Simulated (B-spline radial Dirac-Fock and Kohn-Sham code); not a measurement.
Method: ΔSCF Dirac-Fock with Breit, self-energy and vacuum polarisation, finite nucleus, configuration average. Computed with an atomic code on a B-spline grid. Correlation energy is missing from these numbers.

Question: An atom or ion in its tabulated ground configuration has these computed binding energies (the last is its least bound level). Which is it?

```
level  binding energy (eV)
   1s              12465.3
   2s               2591.4
   2p               2448.0
```

Answer: Ge²⁴⁺: Z = 32 with 8 electrons, [He] 2s2 2p4. The hydrogen-like estimate √(E/Ry) = 30.3 for the K level lies 1.7 below Z; the outermost level, at 2448.0 eV, fixes the charge.

Question: An atom or ion in its tabulated ground configuration has these computed binding energies (the last is its least bound level). Which is it?

```
level  binding energy (eV)
2p3/2              21765.6
3p3/2               6299.5
3d5/2               5380.7
4p1/2               2617.5
4d3/2               1923.2
5p1/2               1153.5
   5d                896.0
```

Answer: Fm³⁰⁺: Z = 100 with 70 electrons, [Xe] 4f14 5d2.

Question: An atom or ion in its tabulated ground configuration has these computed binding energies (the last is its least bound level). Which is it?

```
level  binding energy (eV)
    K              47138.4
   L2               7618.5
   L3               7022.9
   M4               1414.8
   N4                421.4
 N6,7                280.4
   O1                272.9
```

Answer: Sm¹⁴⁺: Z = 62 with 48 electrons, [Kr] 4d10 4f1 5s1. The hydrogen-like estimate √(E/Ry) = 58.9 for the K level lies 3.1 below Z (screening lowers it, relativity raises it); the outermost level, at 272.9 eV, fixes the charge.
